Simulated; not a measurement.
The numbers below are computed, except where a source is named.
All-electron atom: At XXIX in [Kr] 4d10 4f11. Code: a radial shooting solver on a logarithmic mesh with Libxc functionals. Model: scalar-relativistic Kohn-Sham, BLYP, spin-polarised, spherical densities, finite nucleus; open shells are filled with parallel spins first (spin-orbit coupling, left out, can overturn this in heavy ions); Fermi nuclear charge, rms radius 5.5391 fm.

Normalised radial functions P(r) = r R(r), r in bohr:

r	4p down	4f up
0.0005925	0.0034	0.0000
0.0007593	0.0052	0.0000
0.0009653	0.0076	0.0000
0.001237	0.0114	0.0000
0.001572	0.0168	0.0000
0.002015	0.0251	0.0000
0.002562	0.0370	0.0000
0.003283	0.0550	0.0000
0.004173	0.0802	0.0000
0.005348	0.1176	0.0000
0.006798	0.1685	0.0001
0.008711	0.2405	0.0001
0.01107	0.3320	0.0004
0.01419	0.4495	0.0009
0.01804	0.5785	0.0021
0.02312	0.7074	0.0049
0.02939	0.7906	0.0112
0.03766	0.7737	0.0253
0.04788	0.5917	0.0537
0.06135	0.1897	0.1116
0.07799	-0.3642	0.2146
0.09995	-0.9195	0.3939
0.1271	-1.1387	0.6554
0.1628	-0.7546	1.0067
0.207	0.1898	1.3663
0.2652	1.2988	1.6417
0.3372	1.8873	1.6917
0.4321	1.7054	1.4631
0.5493	1.0557	1.0402
0.7039	0.4257	0.5640
0.8948	0.1107	0.2255
1.147	0.0153	0.0570

4p down: eigenvalue -1544.7 eV, 2 radial nodes at r = 0.0670, 0.199 bohr, <r> = 0.379 bohr, 90 % of the charge inside 0.545 bohr. 4f up: eigenvalue -982.15 eV, 0 radial nodes, <r> = 0.381 bohr, 90 % of the charge inside 0.583 bohr.

The calculation behind this took 0.21 s of wall time on one thread (processor not recorded).
